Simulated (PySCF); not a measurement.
Ge (SMILES [Ge+]), charge +1, doublet. Base run: TPSS/cc-pVTZ in PySCF.

Input for PySCF:
```python
from pyscf import gto, scf, dft

mol = gto.Mole()
mol.atom = '''
    Ge    0.000000    0.000000    0.000000
'''
mol.basis = 'cc-pvtz'
mol.charge = 1
mol.spin = 1
mol.verbose = 4
mol.build()

mf = dft.UKS(mol)
mf.xc = 'tpss'
mf.kernel()
mf.analyze()
```

The base run was repeated with changes; each row names its change, and settings that it needs were set with it.

```tsv
change	ΔE vs base (kcal/mol)	<S^2>	SCF cycles	outcome
base	0.000	0.753	7	converged
charge = 2; multiplicity = 1	364.6	0.000	6	converged
charge = 1; multiplicity = 4; reference = restricted open-shell	143.2	3.750	6	converged
reference = restricted open-shell	0.67	0.750	6	converged
charge = 2; multiplicity = 3	536.4	2.001	6	converged
charge = 3; multiplicity = 2	1137.8	0.750	6	converged
charge = 1; multiplicity = 6	-	-	50	not converged
charge = 1; multiplicity = 4	142.5	3.751	7	converged
charge = 0; multiplicity = 1	-	-	50	not converged
```

Open shells are given as the SCF converged; they aren't shown to be the lowest states, and a large step between rows can be another state.

All states are at the same geometry, so the differences are vertical. Another spin state of an ion may lie lower. Anions depend strongly on diffuse functions, and one that lies above the neutral species isn't bound at this level. A row whose <S^2> is well above S(S+1) is a mixture of spin states.
